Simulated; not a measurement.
All-electron atom: Nd4+ in [Xe] 4f2. Calculated with a radial shooting solver on a logarithmic mesh with Libxc functionals: scalar-relativistic Kohn-Sham, Wu-Cohen GGA, spin-polarised, spherical densities, point nucleus; open shells are filled with parallel spins first (spin-orbit coupling, left out, can overturn this in heavy ions).

Radial electron density D(r) = 4 pi r^2 rho(r):

r (bohr)  D(r) (e/bohr)    spin D(r)
0.001452          5.877    -6.15e-07
0.001921          9.186    -9.68e-07
0.002521          13.93  -0.00000148
0.003336          20.89  -0.00000228
0.004378          30.04  -0.00000341
0.005793          41.92  -0.00000517
0.007604          55.03  -0.00000790
0.01006           68.02   -0.0000129
0.01321           76.94   -0.0000225
0.01747           79.18   -0.0000442
0.02293           74.80   -0.0000919
0.03035           69.93    -0.000205
0.04015           74.81    -0.000466
0.0527            91.06     -0.00102
0.06973           104.4     -0.00196
0.09153           96.82     -0.00191
0.1211            79.38      0.00780
0.159             81.78       0.0563
0.2103            90.95        0.220
0.2761            68.35        0.590
0.3653            37.26         1.23
0.4794            37.35         1.94
0.6344            38.06         2.27
0.8327            22.26         1.96
1.102             11.75         1.27
1.458             8.430        0.568
1.913             4.225        0.150
2.532            0.9653       0.0158
3.323           0.09592     0.000376
4.397          0.002810  -0.00000936

D(r) has 4 maxima, at r = 0.0164, 0.0732, 0.204, 0.563 bohr, and minima at 0.0316, 0.134, 0.412 bohr, inside which lie 1.95, 11.13, 29.09 electrons.

Cost: the run behind this needed 0.33 s of wall time on one thread (processor not recorded).
